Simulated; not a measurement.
All-electron atom: neutral oganesson in [Rn] 5f14 6d10 7s2 7p6 (a chosen configuration; the ground configuration is not known).

Method: Dirac Kohn-Sham, LDA (Slater exchange, Perdew-Wang correlation), spin-unpolarised, spherical densities, point nucleus; computed with a radial shooting solver on a logarithmic mesh with Libxc functionals.

Energy parts (eV):
part                       energy
total                 -1501239.80
kinetic                2413261.76
electron-nucleus      -4414118.09
Hartree                 520407.01
exchange-correlation    -20790.47

Orbitals (lengths in bohr, moments of r in powers of bohr; r(max) is where P^2 peaks; r(90%) holds 90 % of the orbital's charge):
orbital  occ.  eigenvalue (eV)   <1/r>    r(max)  r(90%)      <r^2>  small-component weight
1s1/2       2        -224688.0   229.4  0.004356  0.0168  0.0001122                2.42e-01
2s1/2       2        -47010.29   62.75   0.03060  0.0583   0.001582                6.08e-02
2p1/2       2        -45532.65   62.03   0.01909  0.0488  0.0009989                6.09e-02
2p3/2       4        -30590.14   30.62   0.03248  0.0685   0.002156                4.34e-02
3s1/2       2        -12747.00   21.21   0.08952   0.143    0.01070                2.13e-02
3p1/2       2        -12113.00   20.92   0.08119   0.136   0.009319                2.12e-02
3p3/2       4        -8458.629   12.57    0.1069   0.173    0.01537                1.60e-02
3d3/2       4        -7627.177   12.47   0.08038   0.152    0.01117                1.59e-02
3d5/2       6        -7058.398   11.43   0.08638   0.161    0.01266                1.50e-02
4s1/2       2        -3750.876   8.817    0.1992   0.296    0.04828                8.41e-03
4p1/2       2        -3454.010   8.632    0.1940   0.294    0.04680                8.28e-03
4p3/2       4        -2393.399   5.814    0.2407   0.360    0.07080                6.26e-03
4d3/2       4        -1984.003   5.649    0.2266   0.355    0.06651                6.03e-03
4d5/2       6        -1826.519   5.277    0.2380   0.371    0.07301                5.66e-03
4f5/2       6        -1291.356   5.073    0.1928   0.350    0.06132                5.30e-03
4f7/2       8        -1244.211   4.935    0.1976   0.358    0.06412                5.14e-03
5s1/2       2        -1038.625   4.046    0.3946   0.569     0.1832                3.30e-03
5p1/2       2        -905.9009   3.903    0.3978   0.582     0.1893                3.17e-03
5p3/2       4        -588.8146   2.817    0.4835   0.707     0.2809                2.33e-03
5d3/2       4        -411.5947   2.623    0.4952   0.751     0.3091                2.08e-03
5d5/2       6        -369.4404   2.467    0.5177   0.786     0.3389                1.93e-03
5f5/2       6        -156.6337   2.138    0.5421   0.902     0.4245                1.51e-03
5f7/2       8        -146.8447   2.081    0.5537   0.923     0.4444                1.45e-03
6s1/2       2        -223.0907   1.838    0.7641    1.12     0.7103                1.08e-03
6p1/2       2        -172.3563   1.715    0.7963    1.19     0.7927                9.72e-04
6p3/2       4         -96.4950   1.262    0.9835    1.49      1.245                6.42e-04
6d3/2       4         -39.1844   1.038     1.119    1.83      1.806                4.47e-04
6d5/2       6         -32.2068  0.9667     1.181    1.96      2.053                3.95e-04
7s1/2       2         -27.9889  0.7442     1.611    2.55      3.575                2.31e-04
7p1/2       2         -14.9667  0.6298     1.805    3.03      4.906                1.67e-04
7p3/2       4          -5.6738  0.4242     2.460    4.44      10.14                7.65e-05

The highest occupied level is 7p3/2 at -5.674 eV. Summed over all electrons, <r^2> = 98.59 bohr^2, which gives a Langevin (diamagnetic) susceptibility term of -78.1 x 10^-6 cm^3/mol. The density falls to 0.001 e/bohr^3 at r = 4.87 bohr.

Run time: the calculation behind this needed 0.3 s (wall time) on one thread (processor not recorded).
